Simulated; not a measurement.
All-electron atom: Og I in [Rn] 5f14 6d10 7s2 7p6 (a chosen configuration; the ground configuration is not known). Method: scalar-relativistic Kohn-Sham, r2SCAN, spin-polarised, spherical densities, finite nucleus; meta-GGA in the generalised Kohn-Sham scheme; Fermi nuclear charge, rms radius 6.14 fm (estimated from 0.836 A^(1/3) + 0.57 fm); computed with a radial shooting solver on a logarithmic mesh with Libxc functionals.

Local quantities along the radius. ELF = 1/(1 + alpha^2) is the electron localisation function; alpha = (tau - tau_W)/tau_unif compares the Pauli kinetic energy density with that of the uniform gas (summed over spins); s = |grad rho|/(2 (3 pi^2)^(1/3) rho^(4/3)) is the reduced gradient; -r V(r) is the screened charge that the Kohn-Sham potential of spin up presents (atomic units); r v_xc is r times the local exchange-correlation potential of spin up (hartree bohr, multiplicative part alone). tau is taken from the large components.

| r (bohr) | ELF | alpha | s | -r V(r) | r v_xc |
|---|---|---|---|---|---|
| 0.0006835 | 1.000 | 0.01196 | 1.122 | 117.4 | -0.2215 |
| 0.0008021 | 1.000 | 0.01385 | 1.051 | 117.3 | -0.2390 |
| 0.0009338 | 1.000 | 0.01606 | 0.9920 | 117.1 | -0.2574 |
| 0.001096 | 1.000 | 0.01900 | 0.9379 | 117.0 | -0.2786 |
| 0.001286 | 0.999 | 0.02276 | 0.8920 | 116.8 | -0.3017 |
| 0.001509 | 0.999 | 0.02768 | 0.8541 | 116.5 | -0.3266 |
| 0.001757 | 0.999 | 0.03387 | 0.8253 | 116.3 | -0.3519 |
| 0.002062 | 0.998 | 0.04267 | 0.8026 | 116.0 | -0.3802 |
| 0.002419 | 0.997 | 0.05495 | 0.7877 | 115.6 | -0.4100 |
| 0.002817 | 0.995 | 0.07147 | 0.7805 | 115.3 | -0.4398 |
| 0.003305 | 0.991 | 0.09677 | 0.7803 | 114.8 | -0.4727 |
| 0.003879 | 0.982 | 0.1349 | 0.7870 | 114.3 | -0.5077 |
| 0.004516 | 0.965 | 0.1902 | 0.7987 | 113.7 | -0.5433 |
| 0.005299 | 0.927 | 0.2807 | 0.8135 | 113.0 | -0.5814 |
| 0.006219 | 0.848 | 0.4227 | 0.8247 | 112.2 | -0.6077 |
| 0.007298 | 0.711 | 0.6375 | 0.8204 | 111.3 | -0.5918 |
| 0.008496 | 0.545 | 0.9134 | 0.7856 | 110.3 | -0.5373 |
| 0.00997 | 0.400 | 1.225 | 0.7001 | 109.1 | -0.5278 |
| 0.0117 | 0.334 | 1.412 | 0.5668 | 107.8 | -0.5885 |
| 0.01362 | 0.353 | 1.355 | 0.4304 | 106.5 | -0.6798 |
| 0.01598 | 0.451 | 1.104 | 0.3269 | 104.8 | -0.7196 |
| 0.01876 | 0.591 | 0.8314 | 0.2888 | 103.0 | -0.8465 |
| 0.02184 | 0.702 | 0.6521 | 0.3040 | 101.0 | -0.9406 |
| 0.02562 | 0.757 | 0.5668 | 0.3533 | 98.75 | -1.011 |
| 0.03007 | 0.743 | 0.5887 | 0.4177 | 96.20 | -1.056 |
| 0.03529 | 0.645 | 0.7418 | 0.4733 | 93.36 | -1.065 |
| 0.04108 | 0.485 | 1.030 | 0.4789 | 90.36 | -1.013 |
| 0.04821 | 0.358 | 1.338 | 0.3908 | 86.96 | -0.9949 |
| 0.05657 | 0.376 | 1.287 | 0.2514 | 83.31 | -1.044 |
| 0.06586 | 0.516 | 0.9695 | 0.1900 | 79.74 | -1.291 |
| 0.07729 | 0.659 | 0.7201 | 0.2280 | 75.63 | -1.465 |
| 0.0907 | 0.688 | 0.6734 | 0.3192 | 71.21 | -1.544 |
| 0.1056 | 0.584 | 0.8438 | 0.3992 | 66.72 | -1.477 |
| 0.1239 | 0.395 | 1.236 | 0.3842 | 61.77 | -1.338 |
| 0.1454 | 0.358 | 1.339 | 0.2340 | 56.78 | -1.344 |
| 0.1706 | 0.527 | 0.9470 | 0.1607 | 51.98 | -1.681 |
| 0.1986 | 0.676 | 0.6927 | 0.2317 | 47.28 | -1.871 |
| 0.2331 | 0.679 | 0.6874 | 0.3727 | 42.32 | -1.850 |
| 0.2736 | 0.501 | 0.9974 | 0.4965 | 37.40 | -1.600 |
| 0.3185 | 0.306 | 1.506 | 0.4331 | 32.98 | -1.452 |
| 0.3737 | 0.382 | 1.273 | 0.2173 | 28.64 | -1.534 |
| 0.4386 | 0.602 | 0.8130 | 0.2100 | 24.63 | -1.834 |
| 0.5106 | 0.645 | 0.7414 | 0.3182 | 20.91 | -1.899 |
| 0.5992 | 0.553 | 0.8983 | 0.4266 | 17.22 | -1.741 |
| 0.7031 | 0.447 | 1.113 | 0.4610 | 14.04 | -1.610 |
| 0.8251 | 0.451 | 1.104 | 0.4316 | 11.37 | -1.577 |
| 0.9606 | 0.528 | 0.9454 | 0.4356 | 9.213 | -1.567 |
| 1.127 | 0.560 | 0.8860 | 0.4996 | 7.267 | -1.519 |
| 1.323 | 0.513 | 0.9750 | 0.5799 | 5.636 | -1.425 |
| 1.54 | 0.455 | 1.094 | 0.6286 | 4.370 | -1.325 |
| 1.807 | 0.454 | 1.096 | 0.6442 | 3.339 | -1.265 |
| 2.121 | 0.527 | 0.9464 | 0.6720 | 2.551 | -1.223 |
| 2.469 | 0.613 | 0.7946 | 0.7584 | 1.976 | -1.170 |
| 2.897 | 0.657 | 0.7222 | 0.9411 | 1.528 | -1.097 |
| 3.4 | 0.627 | 0.7707 | 1.254 | 1.199 | -0.9971 |
| 3.99 | 0.507 | 0.9862 | 1.782 | 0.8937 | -0.8125 |
| 4.645 | 0.314 | 1.477 | 2.641 | 0.4815 | -0.4525 |
| 5.451 | 0.122 | 2.688 | 4.267 | 0.1238 | -0.1158 |
| 6.397 | 0.028 | 5.845 | 7.417 | 0.1963 | -0.1946 |
| 7.447 | 0.005 | 14.61 | 13.57 | 0.1469 | -0.1465 |
| 8.739 | 0.000 | 46.99 | 28.16 | 0.07868 | -0.07863 |

On this mesh the ELF has minima near r = 0.012, 0.048, 0.15, 0.32, 0.70, 1.8 bohr, which separate the shells, and maxima near 0.026 (0.76), 0.091 (0.69), 0.23 (0.68), 0.51 (0.65), 1.1 (0.56), 2.9 (0.66).

Run time: the run behind this took 0.53 s of wall time on one thread (processor not recorded).
